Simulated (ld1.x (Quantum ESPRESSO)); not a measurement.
## Logarithmic derivatives: Cd (Z = 48), TM

```json
{
  "Element": "Cd",
  "Generator": "ld1.x (Quantum ESPRESSO) 7.5",
  "Type": "norm-conserving Troullier–Martins (Kleinman–Bylander form)",
  "Functional": "PBEsol",
  "Relativity": "scalar-relativistic",
  "Frozen core": "[Ar] 3d10",
  "Valence charge": "20",
  "Reference configuration": "4s2 4p6 4d9 5s0 5p0 (charge +3)",
  "Partial waves": "4p (bound): rc 1.05 bohr; 4d (bound): rc 1.75 bohr; 4s (bound): rc 1.50 bohr",
  "Local potential": "the s channel",
  "Core correction": "Bessel-smoothed model core inside 1.05 bohr"
}
```

The phase is arctan(r·u′/u) with u = r·R(r), unwrapped; energies in Ry, scanned from -12 to 5 Ry. A pole is an energy at which the radial function vanishes at the test radius. The pseudo phase is shifted by a multiple of π to meet the all-electron one at the reference energy, and phase errors are pseudo minus all-electron; the curves can meet again beyond the range given. Levels narrower than the energy grid can be missing from the lists of poles.

```tsv
channel	radius (bohr)	reference energy (Ry)	poles, all-electron	poles, pseudo	unbroken range about the reference energy with phases within 0.05 rad	phase error 1 Ry above the reference energy (rad)
s	1.91	-10.39	-10.27, 3.75	-10.27, 0.53	below -5.1	-0.003
p	1.91	-7.51	-7.27	-7.27, 3.87	below -3.1	-0.004
d	1.91	-3.37	-2.63	-2.65	below -0.3	-0.007
```

Phases in the s channel:

```csv
E (Ry),all-electron,pseudo
-12.00,1.361,1.360
-11.52,1.341,1.340
-11.04,1.296,1.294
-10.56,0.744,0.734
-10.08,-1.663,-1.664
-9.60,-1.730,-1.732
-9.12,-1.757,-1.760
-8.64,-1.775,-1.779
-8.16,-1.792,-1.797
-7.68,-1.808,-1.815
-7.20,-1.825,-1.835
-6.72,-1.845,-1.857
-6.24,-1.867,-1.885
-5.76,-1.894,-1.921
-5.28,-1.927,-1.968
-4.80,-1.970,-2.034
-4.32,-2.027,-2.136
-3.84,-2.108,-2.309
-3.36,-2.228,-2.641
-2.88,-2.420,-3.252
-2.40,-2.744,-3.888
-1.92,-3.234,-4.245
-1.44,-3.733,-4.431
-0.96,-4.071,-4.541
-0.48,-4.272,-4.614
0.00,-4.398,-4.667
0.48,-4.481,-4.709
0.96,-4.541,-4.744
1.44,-4.586,-4.776
1.92,-4.622,-4.807
2.40,-4.651,-4.839
2.88,-4.675,-4.873
3.36,-4.697,-4.912
3.84,-4.716,-4.960
4.32,-4.734,-5.024
4.80,-4.751,-5.115
```

The calculation behind this needed 1.5 s of wall time on one thread (processor not recorded).
